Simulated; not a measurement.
`BC[SiH](C)Cl` → `BC` + `C[Si]Cl`  (silylene formation by 1,1-elimination)

Calculated with an electronic-structure code (gas phase, PBE0-D4/def2-TZVP geometries, no zero-point term in ΔE). CBS: MP2 limit from def2 TZ/QZ plus the TZ coupled-cluster correction, frozen cores. This one scheme is used for every species. Functionals use def2-TZVPP. B3LYP here is the variant with VWN-RPA as its local correlation; programs differ in this. One conformer a species, not always the lowest.

`BC[SiH](C)Cl`:

Z-matrix (Å, degrees):
```
C
Si 1 1.879
B 1 1.537 2 109.1
H 1 1.094 2 106.1 3 124.5
H 1 1.098 2 101.9 3 -120.1
Cl 2 2.068 1 109.5 3 -55.0
C 2 1.858 1 111.4 3 -174.9
H 2 1.484 1 109.9 3 61.6
H 3 1.198 1 120.1 2 -80.5
H 3 1.196 1 121.1 2 96.8
H 7 1.092 2 110.7 1 59.4
H 7 1.093 2 110.3 1 -60.7
H 7 1.092 2 110.4 1 179.4
```

`BC`:

Cartesian coordinates in Å:
```
B -0.011 -0.408 -0.779
C 0.071 0.266 0.613
H 0.568 0.053 -1.721
H -0.709 -1.366 -0.959
H 0.975 0.848 0.795
H -0.757 0.998 0.591
H -0.137 -0.390 1.460
```

`C[Si]Cl`:

Z-matrix (Å, degrees):
```
C
Si 1 1.887
H 1 1.093 2 111.6
H 1 1.096 2 110.2 3 121.2
H 1 1.096 2 110.2 3 -121.3
Cl 2 2.093 1 98.3 3 179.9
```

```
             level  ΔE (kcal/mol)  difference from CCSD(T)/CBS
            PBE-D4           49.2                         -1.8
           PBE0-D4           52.6                          1.6
          B3LYP-D4           48.1                         -2.9
             B3LYP           43.7                         -7.3
SCS-MP2/def2-TZVPP           51.6                          0.6
CCSD(T)/def2-TZVPP           50.2                         -0.8
     HF/def2-QZVPP           46.5                         -4.5
    MP2/def2-QZVPP           55.1                          4.1
SCS-MP2/def2-QZVPP           52.2                          1.2
    CCSD/CBS(def2)           50.4                         -0.6
       CCSD(T)/CBS           51.0                            0
```

Largest T1 diagnostic among the species: 0.012.

In def2-TZVPP, CCSD(T) changes the Hartree–Fock value by +3.7 kcal/mol (the triples alone add +0.7 kcal/mol) and MP2 changes it by +8.1 kcal/mol. The D4 term adds +4.4 kcal/mol with B3LYP and +2.5 kcal/mol with PBE0; it sums over pairs of atoms, weighted by their polarisabilities, and B3LYP, whose exchange is more repulsive, gets the larger term. From PBE to PBE0 (25 % exact exchange), in def2-TZVPP and without D4, ΔE moves by +3.8 kcal/mol.

CCSD(T)/CBS has its own doubt, a few kJ/mol and more with outer-core shells, so smaller differences from it don't rank the levels.

Wall times of runs on species here (6 to 13 atoms): PBE-D4/def2-TZVPP single point (3 runs), 1.5 to 3.7 s each on 2 to 4 threads; PBE0-D4/def2-TZVPP single point (3 runs), 1.3 to 4.4 s each on 2 to 4 threads; CCSD(T)/def2-QZVPP single point, 6.5 s on one NVIDIA H100 GPU, with 2 threads; CCSD(T)/def2-TZVPP single point (3 runs), 7 s to 3.9 min each on 2 to 4 threads; PBE0-D4/def2-TZVP relaxation (3 runs), 12 to 31 s each on 2 to 4 threads; PBE0-D4/def2-TZVP vibrational analysis (2 runs), 38 to 89 s each on 2 threads. The processor was Arm Neoverse V1 (where recorded). Some hosts and some GPUs were shared with other jobs. The program was a development build.
